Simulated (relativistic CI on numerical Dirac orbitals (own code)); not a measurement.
# Calculated levels, No49+

These numbers are calculated, not measured: Dirac-Coulomb-Breit CI, separate exchange-only KLI orbitals for each configuration, model QED, unscaled Slater integrals (own radial code, finite nucleus).

Configuration list (outside the closed core [Ar] 3d10 4p6 4d10): 4s2.4f7, 4s2.4f6.5s, 4s2.4f5.5s2, 4s.4f8, 4f9, 4f7.5s2. Levels of other configurations are missing.

The lowest level is 4s2.4f7 4D°_7/2, with 21 % of that term; Hund's rules for 4s2.4f7 give 8S° with J = 7/2, of which the calculation keeps J, while another term leads.

| No. | Configuration | Term | J | E (cm⁻¹) | % | Landé g |
| --- | --- | --- | --- | --- | --- | --- |
| 1 | 4s2.4f7 | 4D° | 7/2 | 0 | 21 | 1.309 |
| 2 | 4s2.4f7 | 8S° | 7/2 | 133137 | 24 | 1.297 |
| 3 | 4s2.4f7 | 4D° | 5/2 | 191881 | 20 | 1.228 |
| 4 | 4s2.4f7 | 4H° | 9/2 | 191882 | 23 | 1.130 |
| 5 | 4s2.4f7 | 4K° | 17/2 | 205018 | 30 | 1.087 |
| 6 | 4s2.4f7 | 4D° | 7/2 | 225253 | 14 | 1.169 |
| 7 | 4s2.4f7 | 2H° | 11/2 | 226326 | 18 | 1.082 |
| 8 | 4s2.4f7 | 2I° | 13/2 | 233243 | 22 | 1.071 |
| 9 | 4s2.4f7 | 6P° | 3/2 | 239447 | 20 | 1.708 |
| 10 | 4s2.4f7 | 2G° | 9/2 | 247150 | 16 | 1.120 |
| 11 | 4s2.4f7 | 4K° | 15/2 | 255775 | 20 | 1.105 |
| 12 | 4s2.4f7 | 4H° | 11/2 | 277765 | 20 | 1.143 |
| 13 | 4s2.4f7 | 4D° | 5/2 | 280963 | 20 | 1.093 |
| 14 | 4s2.4f7 | 4H° | 13/2 | 295036 | 20 | 1.117 |
| 15 | 4s2.4f7 | 4F° | 7/2 | 300215 | 20 | 1.130 |
| 16 | 4s2.4f7 | 4D° | 3/2 | 312958 | 31 | 0.870 |
| 17 | 4s2.4f7 | 2F° | 7/2 | 314016 | 19 | 1.189 |
| 18 | 4s2.4f7 | 4D° | 1/2 | 333997 | 59 | 0.262 |
| 19 | 4s2.4f7 | 4G° | 9/2 | 337141 | 22 | 1.041 |
| 20 | 4s2.4f7 | 6D° | 9/2 | 353278 | 26 | 1.173 |
| 21 | 4s2.4f7 | 6I° | 17/2 | 362617 | 34 | 1.068 |
| 22 | 4s2.4f7 | 6P° | 5/2 | 370563 | 35 | 1.263 |
| 23 | 4s2.4f7 | 6I° | 11/2 | 373111 | 37 | 1.110 |
| 24 | 4s2.4f7 | 6D° | 7/2 | 381432 | 27 | 1.092 |
| 25 | 4s2.4f7 | 6I° | 15/2 | 384978 | 34 | 1.108 |
| 26 | 4s2.4f7 | 6I° | 13/2 | 385188 | 40 | 1.098 |
| 27 | 4s2.4f7 | 2F° | 5/2 | 385565 | 34 | 0.864 |
| 28 | 4s2.4f7 | 2O° | 23/2 | 396579 | 43 | 1.047 |
| 29 | 4s2.4f7 | 6D° | 3/2 | 396805 | 17 | 1.286 |
| 30 | 4s2.4f7 | 4N° | 19/2 | 397680 | 32 | 1.045 |
| 31 | 4s2.4f7 | 6D° | 1/2 | 405013 | 52 | 2.128 |
| 32 | 4s2.4f7 | 4H° | 13/2 | 410819 | 29 | 1.078 |
| 33 | 4s2.4f7 | 4G° | 9/2 | 413959 | 23 | 1.091 |
| 34 | 4s2.4f7 | 4K° | 11/2 | 415322 | 24 | 1.073 |
| 35 | 4s2.4f7 | 6G° | 7/2 | 416508 | 30 | 1.111 |
| 36 | 4s2.4f7 | 4N° | 21/2 | 419778 | 31 | 1.045 |
| 37 | 4s2.4f7 | 6P° | 3/2 | 424404 | 29 | 1.517 |
| 38 | 4s2.4f7 | 4L° | 15/2 | 426823 | 31 | 1.030 |
| 39 | 4s2.4f7 | 4H° | 11/2 | 430064 | 34 | 1.073 |
| 40 | 4s2.4f7 | 2F° | 5/2 | 432522 | 21 | 1.031 |
| 41 | 4s2.4f7 | 6G° | 9/2 | 438380 | 20 | 1.079 |
| 42 | 4s2.4f7 | 6G° | 11/2 | 443631 | 23 | 1.068 |
| 43 | 4s2.4f7 | 4G° | 7/2 | 445667 | 35 | 0.983 |
| 44 | 4s2.4f7 | 6F° | 5/2 | 446058 | 23 | 1.049 |
| 45 | 4s2.4f7 | 4K° | 15/2 | 446108 | 25 | 1.059 |

Energies count from the lowest computed level; ° marks odd parity.

The mean weight of the leading LS term, summed over parents, in these 45 levels is 27 %, and that of the leading jj configuration (from the same eigenvectors) 87 %, so jj coupling describes them better and the LS labels are nominal.

At this charge energies of transitions that change n are usually good to better than 1 %, and those within a shell (Δn = 0) to a few per cent.

LS names give the leading component of a level, which can be under half, so a name can repeat, a term be missing and a line seem to break the LS rules.

The calculation behind this needed 1 s on one thread (processor not recorded).
